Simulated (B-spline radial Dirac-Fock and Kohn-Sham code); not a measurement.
# Electron momentum distribution of Md²⁺: Compton profiles

System: the Md²⁺ ion, configuration [Rn] 5f13.

Level of theory: the impulse approximation on Dirac-Fock orbitals of the configuration average with a finite nucleus; an atomic code on a B-spline grid. pz is in atomic units of momentum; subshell profiles are per electron, for a selection of subshells; open shells are spread over both j values by their weights.

| pz | J total | J 3p3/2 | J 4d5/2 | J 6p3/2 |
| --- | --- | --- | --- | --- |
| 0 | 9.791 | 0.0337 | 0.0524 | 0.394 |
| 0.14 | 9.767 | 0.0337 | 0.0524 | 0.394 |
| 0.2 | 9.740 | 0.0337 | 0.0524 | 0.393 |
| 0.28 | 9.688 | 0.0337 | 0.0524 | 0.391 |
| 0.4 | 9.566 | 0.0337 | 0.0524 | 0.384 |
| 0.56 | 9.316 | 0.0337 | 0.0524 | 0.362 |
| 0.79 | 8.792 | 0.0337 | 0.0524 | 0.303 |
| 1.1 | 7.935 | 0.0337 | 0.0524 | 0.197 |
| 1.6 | 6.734 | 0.0337 | 0.0524 | 0.0672 |
| 2.2 | 5.771 | 0.0337 | 0.0523 | 0.0194 |
| 3.1 | 4.550 | 0.0335 | 0.0519 | 0.0156 |
| 4.4 | 3.072 | 0.0330 | 0.0496 | 0.00693 |
| 6.2 | 2.083 | 0.0314 | 0.0415 | 0.00170 |
| 8.8 | 1.452 | 0.0268 | 0.0236 | 0.00127 |
| 12 | 0.9226 | 0.0188 | 0.00791 | 0.000302 |
| 17 | 0.4966 | 0.00786 | 0.00235 | 0.000174 |
| 25 | 0.2255 | 0.00183 | 0.00192 | 4.42e-05 |
| 35 | 0.1025 | 0.00147 | 0.000731 | 1.26e-05 |
| 49 | 0.04263 | 0.000932 | 0.000133 | 9.72e-06 |
| 69 | 0.01674 | 0.000285 | 1.38e-05 | 3.15e-06 |

J(0) = 9.791. The 6p3/2 subshell gives the largest part, 16 %.

Mean momentum ⟨p⟩ by subshell (a.u.): 1s1/2 135, 2s1/2 47.9, 2p1/2 61.5, 2p3/2 46.2, 3s1/2 23.2, 3p1/2 27.6, 3p3/2 23.0, 3d3/2 27.6, 3d5/2 26.4, 4s1/2 12.5, 4p1/2 14.1, 4p3/2 12.2, 4d3/2 13.8, 4d5/2 13.3, 4f5/2 14.8, 4f7/2 14.5, 5s1/2 6.48, 5p1/2 6.99, 5p3/2 6.09, 5d3/2 6.26, 5d5/2 6.01, 5f5/2 4.96, 5f7/2 4.79, 6s1/2 2.67, 6p1/2 2.71, 6p3/2 2.16.

Values without a named source are computed, but for edge energies of neutral atoms, which are taken from tables.
